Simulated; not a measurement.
Total energies of Cu(amdMe)(C2H2) (C₆H₁₁CuN₂) from the program at PBE-D4/def2-TZVP, gas phase (1 Eh = 27.2114 eV = 2625.5 kJ/mol). The reference geometry is relaxed at r2SCAN-D4/def2-SVP.

```xyz
20

Cu    0.563   -0.556   -1.428
N     0.337    1.016   -0.248
C     0.569    2.417   -0.052
C    -0.264    0.249    0.661
C    -0.774    0.783    1.970
N    -0.359   -1.019    0.264
C    -0.970   -2.060    1.039
H    -0.360    2.994    0.140
H     1.028    2.844   -0.956
H     1.260    2.636    0.790
H    -1.571    1.525    1.794
H     0.033    1.306    2.510
H    -1.173   -0.010    2.616
H    -0.921   -3.005    0.478
H    -2.042   -1.875    1.258
H    -0.466   -2.241    2.011
C     1.001   -1.756   -2.871
C     1.400   -0.594   -3.164
H     0.843   -2.818   -3.029
H     1.867    0.165   -3.782
```

```json
{"state": "charge 0 singlet", "geometry": "reference", "energy (Eh)": "-1984.71069"}
{"state": "charge 1 doublet", "geometry": "reference", "energy (Eh)": "-1984.45875"}
{"state": "free Cu atom (doublet)", "geometry": "–", "energy (Eh)": "-1640.24447"}
{"state": "free N atom (quartet)", "geometry": "–", "energy (Eh)": "-54.53214"}
{"state": "free C atom (triplet)", "geometry": "–", "energy (Eh)": "-37.79597"}
{"state": "free H atom (doublet)", "geometry": "–", "energy (Eh)": "-0.49962"}
```

(1) Work out the vertical ionisation energy to the doublet.

(2) What is the binding energy per atom against free atoms?

(1) E(charge 1 doublet) − E(charge 0 singlet) = -1984.45875 − (-1984.71069) = 0.25194 Eh = 6.86 eV. For comparison, −ε of the highest occupied level is 4.14 eV at this level, 2.72 eV less.

(2) Atoms: 1 × (-1640.24447) + 2 × (-54.53214) + 6 × (-37.79597) + 11 × (-0.49962) = -1981.58039 Eh. Binding: -1981.58039 − (-1984.71069) = 3.13030 Eh = 85.18 eV, or 4.26 eV for each of 20 atoms (no zero-point energy, no counterpoise term).

The restricted singlet is unstable towards broken spin symmetry in Hartree–Fock (as tested in another run); at PBE-D4/def2-TZVP this wasn't settled.

Cost: of two timed runs behind this (PBE-D4/def2-TZVP single point; inputs of 20 atoms), the shorter needed 8.5 s of wall time and the longer 13 s, on 4 threads of Arm Neoverse V1. Launch command: `dft run in.yaml --threads 4 --pin off --events-out ev --progress --plain --max-ram 4787MiB`. The hosts were shared with other jobs. The program was a development build.
